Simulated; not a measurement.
A set of 12 reactions (redistribution), with CCSD(T)/CBS values in kJ/mol:

```tsv
reaction	ΔE
`C[SiH2]C[SiH2]F` + `CC(Cl)[SiH2]N` → `C[SiH2]C[SiH2]Cl` + `CC(F)[SiH2]N`	77.0
`C[SiH2]C[SiH2]F` + `O[SiH2]C[SiH](O)O` → `C[SiH2]C[SiH2]O` + `O[SiH](O)C[SiH2]F`	2.4
`[OH][Mg][SH]` + `COB(O)Br` → `[OH][Mg][OH]` + `COB(S)Br`	75.2
`N[SiH](F)F` + `[O]=[Mo](=[O])([F])[Cl]` → `F[SiH](F)F` + `[NH2][Mo](=[O])(=[O])[Cl]`	-49.1
`COB(C)[SeH]` + `F[SiH2][AlH2]` → `CO[B](C)[AlH2]` + `F[SiH2][SeH]`	38.0
`OC([SiH3])[SiH2]Cl` + `[OH][Ta](=[S])([Cl])[Cl]` → `O[SiH2]C(O)[SiH3]` + `[S]=[Ta]([Cl])([Cl])[Cl]`	-1.9
`S[SiH2]Cl` + `N#COBO` → `O[SiH](S)Cl` + `BOC#N`	37.2
`C[CH](C)[Mg][Cl]` + `[SiH3][N]([SiH3])[GaH2]` → `[SiH3][N]([SiH3])[Mg][Cl]` + `C[CH](C)[GaH2]`	-41.8
`BB(C)OC` + `BCO` → `BB(C)O` + `BCOC`	-10.1
`C=N[SiH2][AlH][SiH3]` + `[SH][SbH2]` → `[SiH3][AlH][SH]` + `C=N[SiH2][SbH2]`	-118.6
`[GeH3][SbH2]` + `CC#CS[SiH3]` → `CC#C[S][GeH3]` + `[SiH3][SbH2]`	24.7
`C[O][Mg][Cl]` + `CS[SiH](F)Cl` → `[MgH][Cl]` + `CO[Si](F)(Cl)SC`	5.6
```

Gas-phase electronic energies from the program, PBE0-D4/def2-TZVP geometries. CCSD(T)/CBS is the MP2 limit (def2-TZVPP, def2-QZVPP) plus CCSD(T) − MP2 in def2-TZVPP, frozen cores. This one scheme is used for every species. Functionals use def2-TZVPP. Elements past krypton have def2 core potentials. For Br, Ga, Ge, Mg, Mo, Sb, Se, Ta outer-core shells are correlated without core-valence functions, which leaves a few kJ/mol of doubt a bond. Scalar relativity is left out up to krypton. Each species was taken in one conformer, which may not be the lowest. Close contacts that the SMILES don't draw, and that count in the energies: O···B 1.68 Å in `BCO`.

Give the mean, mean absolute and largest difference (level minus CCSD(T)/CBS, kJ/mol) for: PBE-D4, r2SCAN-D4, ωB97X-V, B2PLYP, r2SCAN, HF/def2-TZVPP, MP2/def2-TZVPP, CCSD/def2-TZVPP, CCSD(T)/def2-TZVPP, HF/def2-QZVPP, MP2/def2-QZVPP, SCS-MP2/def2-QZVPP, MP2/CBS(def2), CCSD/CBS(def2). (Best estimate.)

The program gave:
```json
{"level": "PBE-D4", "mean": "3.3", "mean absolute": "7.4", "largest": "15.3"}
{"level": "r2SCAN-D4", "mean": "1.4", "mean absolute": "4.1", "largest": "12.6"}
{"level": "ωB97X-V", "mean": "1.3", "mean absolute": "5.4", "largest": "14.4"}
{"level": "B2PLYP", "mean": "0.9", "mean absolute": "3.2", "largest": "7.5"}
{"level": "r2SCAN", "mean": "1.6", "mean absolute": "4.1", "largest": "13.0"}
{"level": "HF/def2-TZVPP", "mean": "-2.0", "mean absolute": "8.8", "largest": "-33.1"}
{"level": "MP2/def2-TZVPP", "mean": "-0.6", "mean absolute": "3.8", "largest": "-10.1"}
{"level": "CCSD/def2-TZVPP", "mean": "0.3", "mean absolute": "2.8", "largest": "7.4"}
{"level": "CCSD(T)/def2-TZVPP", "mean": "0.5", "mean absolute": "2.8", "largest": "-8.2"}
{"level": "HF/def2-QZVPP", "mean": "-2.0", "mean absolute": "8.7", "largest": "-33.6"}
{"level": "MP2/def2-QZVPP", "mean": "-0.9", "mean absolute": "3.7", "largest": "-10.0"}
{"level": "SCS-MP2/def2-QZVPP", "mean": "-0.6", "mean absolute": "2.3", "largest": "-7.5"}
{"level": "MP2/CBS(def2)", "mean": "-1.1", "mean absolute": "4.0", "largest": "-9.9"}
{"level": "CCSD/CBS(def2)", "mean": "-0.2", "mean absolute": "1.6", "largest": "-5.7"}
```

The largest T1 diagnostic in the set is 0.024, for `[O]=[Mo](=[O])([F])[Cl]` (customary mark 0.02).

CCSD(T)/CBS is a level of theory with its own doubt, and the functionals carry their triple-zeta basis error, so these figures describe this set and don't rank the functionals.

Wall times of runs on species here (3 to 15 atoms): PBE-D4/def2-TZVPP single point (47 runs), 0.4 to 14 s each on 2 to 4 threads, plus one NVIDIA H100 GPU for 5 of the runs; r2SCAN-D4/def2-TZVPP single point (47 runs), 0.9 to 14 s each on 2 to 4 threads, plus one NVIDIA H100 GPU for 5 of the runs; CCSD(T)/def2-QZVPP single point (5 runs), 6 to 85 s each on 2 to 4 threads, plus one NVIDIA H100 GPU for 3 of the runs; MP2/def2-QZVPP single point (42 runs), 3.4 to 42 s each on 2 to 4 threads, plus one NVIDIA H100 GPU for 5 of the runs; PBE0-D4/def2-TZVP relaxation (47 runs), 1.7 s to 4 min each on 2 to 4 threads, plus one NVIDIA H100 GPU for 5 of the runs; CCSD(T)/def2-TZVPP single point (47 runs), 0.9 s to 15 min each on 2 to 4 threads, plus one NVIDIA H100 GPU for 6 of the runs. They ran on various AMD EPYC, Arm Neoverse and Intel Xeon processors (where recorded). Some hosts and some GPUs were shared with other jobs. The program was a development build.
